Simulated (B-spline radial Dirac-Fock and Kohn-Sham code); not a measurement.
**Binding energies of Rn⁴⁴⁺**

System: radon as Rn⁴⁴⁺, configuration 1s2 2s2 2p6 3s2 3p6 3d10 4s2 4p6 4d6; nuclear rms radius 5.6915 fm (A = 222).

Method: Dirac-Fock energy differences between relaxed states, corrected for Breit and QED terms. Computed with an atomic code on a B-spline grid. No correlation. Energies are counted from the vacuum level.

All terms are in eV, carry their sign (relaxation lowers the binding energy) and add up to the binding energy; ⟨r⟩ is the mean radius of the orbital in the initial state.

```
subshell  −ε (Koopmans)  relaxation    Breit  self-energy  vacuum polarisation  binding energy  ⟨r⟩ (bohr)
      1s       101141.1      -67.86  -381.82      -261.12                59.33        100489.6       0.015
      2s        20261.6      -29.11   -46.75       -40.85                 8.84         20153.7       0.062
   2p1/2        19541.6      -34.26   -76.33        -2.33                 0.78         19429.5       0.051
   2p3/2        16786.8      -29.57   -43.33        -3.57                -0.28         16710.1       0.060
      3s         6553.0       -8.25    -9.75        -9.75                 2.08          6527.4       0.161
   3p1/2         6232.8       -9.25   -15.91        -0.79                 0.20          6207.1       0.152
   3p3/2         5588.5       -7.76    -8.68        -0.96                -0.09          5571.0       0.168
   3d3/2         5080.5      -10.12    -7.21         0.65                -0.10          5063.7       0.146
   3d5/2         4946.6       -9.47    -4.89         0.30                -0.09          4932.4       0.150
      4s         2905.6       -1.35    -2.98        -3.02                 0.65          2898.9       0.330
   4p1/2         2758.0       -1.48    -4.75        -0.24                 0.06          2751.6       0.327
   4p3/2         2557.8       -1.22    -2.54        -0.30                -0.03          2553.7       0.351
      4d         2311.3       -1.32    -1.55         0.13                -0.03          2308.5       0.347
```

For the deepest level, K (1s), the Breit terms make up -0.380 % of the binding energy, QED -0.201 % and orbital relaxation -0.068 %.

Going to the tabulated ground configuration of the next ion removes an electron from N4,5 (4d), computed at 2308.5 eV. NIST lists 2293 ± 4 eV as the ionisation energy of this species (theoretical), -15.52 eV from the computed value. Where a p, d or f shell is open in either ion the computed value averages over both j values and all terms, while the table refers to the lowest levels; that difference holds spin-orbit splitting (largest in heavy or highly charged ions), term energies where several electrons share open shells, and correlation, and it can reach 10 % or more.
